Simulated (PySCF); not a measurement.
H₂Al (SMILES [AlH2+]), charge +1, singlet, at a GFN2-xTB geometry (such geometries of metal compounds can be far from the true shape).

Here is a job for PySCF.
```python
from pyscf import gto, scf, dft, solvent

mol = gto.Mole()
mol.atom = '''
    Al    0.00000000    0.00000000    0.00000000
    H    -0.00000000   -0.00000000   -1.52459625
    H     0.00000000    0.00000000    1.52459625
'''
mol.basis = '6-31+g*'
mol.charge = 1
mol.verbose = 4
mol.build()

mf = dft.RKS(mol)
mf.xc = 'm062x'
mf = mf.PCM()
mf.with_solvent.method = 'IEF-PCM'
mf.with_solvent.eps = 78.3553
mf.with_solvent.vdw_scale = 1.0
mf.kernel()
mf.analyze()
```

Problem. Estimate the nuclear repulsion energy that M062X/6-31+G*, IEF-PCM(water) run with PySCF returns for this input.

Solution. 9.1980 Eh

Problem. Predict the HOMO-LUMO gap from M062X/6-31+G*, IEF-PCM(water).

Solution. 9.96 eV

Problem. Estimate the number of basis functions that M062X/6-31+G*, IEF-PCM(water) returns for this input.

Solution. 26
